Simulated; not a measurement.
C₂H₁₀AlN⁺, that is Al(NHMe2)H3 with one electron fewer, relaxed as a doublet with UKS r2SCAN-D4/def2-SVP, starting from the r2SCAN-D4/def2-SVP geometry of the neutral singlet. Force threshold 0.02 eV/Å.

The relaxation made no stability test and no search for a lower SCF solution.

Start:

```csv
atom,x (Å),y (Å),z (Å)
Al1,1.0637,0.7816,1.2699
N2,-0.1126,-0.4234,0.0770
C3,0.5059,-0.6508,-1.2416
C4,-1.4827,0.1087,-0.0363
H5,-0.1562,-1.3204,0.5708
H6,1.5067,-1.0831,-1.1054
H7,0.6142,0.3186,-1.7504
H8,-0.1079,-1.3204,-1.8683
H9,-2.1286,-0.5558,-0.6358
H10,-1.9095,0.2340,0.9685
H11,-1.4365,1.0965,-0.5181
H12,2.4356,-0.0572,1.2424
H13,0.2025,0.7380,2.6278
H14,1.0053,2.1338,0.3995
```

**Question.** Estimate the energy that the relaxation releases and the steps that it takes.

**Answer.** 20.8 kcal/mol, in 21 steps; 45 s on 4 threads of Arm Neoverse V2 on a shared host. The force fell under the threshold at step 16, but the optimiser went on. No frequencies were taken in this run, so the end may be a saddle point.

**Question.** Does the start keep its bonding?

**Answer.** By distances, no bond broke or formed. The bond that changes most is Al1–N2, from 2.06 to 1.97 Å (atoms count from 1). A close non-bonded pair moves further: H12–H14, from 2.75 to 1.49 Å.

**Question.** Predict the relaxed structure.

**Answer.** 
Cartesian coordinates in Å:
```
Al 0.833 0.641 1.398
N -0.169 -0.469 0.112
C 0.527 -0.684 -1.194
C -1.540 0.109 -0.080
H -0.301 -1.395 0.542
H 1.496 -1.174 -1.023
H 0.690 0.288 -1.680
H -0.091 -1.314 -1.849
H -2.137 -0.547 -0.729
H -2.042 0.210 0.893
H -1.452 1.096 -0.557
H 2.409 0.737 0.837
H 0.266 0.635 2.850
H 1.509 1.868 0.481
```
Bond lengths: 2 × C–N 1.50 Å; 1 × Al–N 1.97 Å; 6 × C–H 1.10 Å; 3 × Al–H 1.56 to 1.68 Å; 1 × H–N 1.03 Å.
